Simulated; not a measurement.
Species: Ra. Configuration: [Rn] 7s2.

Method: scalar-relativistic Kohn-Sham, PBE, spin-unpolarised, spherical densities, point nucleus; computed with a radial shooting solver on a logarithmic mesh with Libxc functionals.

Energy parts (eV):
part                       energy
total                  -679585.63
kinetic                 786336.77
electron-nucleus      -1709896.02
Hartree                 255844.92
exchange-correlation    -11871.30

Orbitals (lengths in bohr, moments of r in powers of bohr):
| orbital | occ. | eigenvalue (eV) | <r> | <r^2> |
|---|---|---|---|---|
| 1s | 2 | -104244.1 | 0.01455 | 0.0002957 |
| 2s | 2 | -19157.43 | 0.06116 | 0.004446 |
| 2p | 6 | -16133.24 | 0.05640 | 0.003896 |
| 3s | 2 | -4752.072 | 0.1578 | 0.02850 |
| 3p | 6 | -3902.922 | 0.1611 | 0.03012 |
| 3d | 10 | -3117.721 | 0.1463 | 0.02502 |
| 4s | 2 | -1165.902 | 0.3438 | 0.1333 |
| 4p | 6 | -888.2064 | 0.3687 | 0.1543 |
| 4d | 10 | -592.3064 | 0.3842 | 0.1700 |
| 4f | 14 | -272.5020 | 0.3877 | 0.1772 |
| 5s | 2 | -242.4532 | 0.7314 | 0.5980 |
| 5p | 6 | -159.6195 | 0.8256 | 0.7653 |
| 5d | 10 | -69.2020 | 0.9957 | 1.130 |
| 6s | 2 | -34.9659 | 1.674 | 3.135 |
| 6p | 6 | -16.5794 | 2.096 | 4.962 |
| 7s | 2 | -3.2817 | 4.738 | 25.37 |

The highest occupied level is 7s at -3.282 eV. The density falls to 0.001 e/bohr^3 at r = 5.51 bohr. Summed over all electrons, <r^2> = 109.8 bohr^2, which gives a Langevin (diamagnetic) susceptibility term of -86.9 x 10^-6 cm^3/mol. For comparison, the ionisation energy in NIST's Atomic Spectra Database is 5.278 eV (measured). In exact Kohn-Sham theory the highest level is minus the ionisation energy, but local and semilocal functionals leave it too shallow, through self-interaction and a potential that decays too fast; potentials with the right tail come closer.

Beside tabulated values, note that scalar-relativistic runs lack spin-orbit coupling.

Run time: the run behind this needed 0.25 s of wall time on one thread (processor not recorded).
